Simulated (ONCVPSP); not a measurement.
**Pseudopotential generation for Gd (Z = 64): ONCV, PBEsol, scalar-relativistic.**

ONCVPSP 4.0.1 was run on this input:

```
# ATOM AND REFERENCE CONFIGURATION
# atsym  z   nc   nv     iexc    psfile
  Gd 64.00   12    2  -116133      upf
#
#   n    l    f
    1    0    2.00
    2    0    2.00
    2    1    6.00
    3    0    2.00
    3    1    6.00
    3    2   10.00
    4    0    2.00
    4    1    6.00
    4    2   10.00
    4    3    7.00
    5    0    2.00
    5    1    6.00
    5    2    1.00
    6    0    1.00
#
# PSEUDOPOTENTIAL AND OPTIMIZATION
# lmax
    2
#
#   l,   rc,      ep,       ncon, nbas, qcut
    0    3.35    0.00    4    7    2.30
    1    3.35    0.02    4    9    2.40
    2    2.90    0.00    5   10    5.00
#
# LOCAL POTENTIAL
# lloc, lpopt,  rc(5),   dvloc0
    4    5    2.00    0.00
#
# VANDERBILT-KLEINMAN-BYLANDER PROJECTORs
# l, nproj, debl
    0    1    3.90
    1    2    1.10
    2    2    2.80
#
# MODEL CORE CHARGE
# icmod, fcfact, rcfact
    3    2.25    1.50
#
# LOG DERIVATIVE ANALYSIS
# epsh1, epsh2, depsh
   -2.00    5.00    0.02
#
# OUTPUT GRID
# rlmax, drl
    6.00    0.01
#
# TEST CONFIGURATIONS
# ncnf
    4
# nvcnf
#   n    l    f
    2
    5    2    1.00
    6    0    2.00
#
    2
    5    2    1.00
    6    0    0.00
#
    2
    5    2    1.00
    6    0    1.50
#
    3
    5    2    1.00
    6    0    1.00
    6    1    1.00
#
```

Command:

```bash
oncvpsp.x < Gd.dat > Gd.out
```

Resulting log (shortened: citation, most of the input echo, consistency checks and plot data are left out):

```
ONCVPSP  (Optimized Norm-Conservinng Vanderbilt PSeudopotential)
scalar-relativistic version 4.0.1

#   n    l    f        energy (Ha)
    1    0    2.00    -1.8407892E+03
    2    0    2.00    -3.0414575E+02
    2    1    6.00    -2.7070629E+02
    3    0    2.00    -6.7600398E+01
    3    1    6.00    -5.7243071E+01
    3    2   10.00    -4.3567065E+01
    4    0    2.00    -1.3793915E+01
    4    1    6.00    -1.0379465E+01
    4    2   10.00    -5.6576326E+00
    4    3    7.00    -5.5436246E-01
    5    0    2.00    -2.0625872E+00
    5    1    6.00    -1.2357333E+00
    5    2    1.00    -3.0995703E-01
    6    0    1.00    -3.4166530E-01

Reference configufation results
  iterations    30
  all-electron total energy (Ha)   -1.12670305D+04

Begin loop to  construct optimized pseudo wave functions
and semi-local pseudopoentials for all angular momenta

Calculating optimized projector #   1

 for l=   0

    Fraction of norm inside rc  0.437432
    Optimizing pswf for qcut=   2.30 a_B^-1,  ecut=   2.64 Ha
    Residual kinetic energy error=  1.64D-04 Ha
 ERROR pspot:  first pseudo wave function has node,          program will stop
 ERROR pspot: try changing psp parameters for this l
```

The run stopped because the optimised pseudo-wave of the first projector has a node, so the radial equation cannot be inverted for a potential.

The run took about 0.49 s on one core of a shared server CPU.
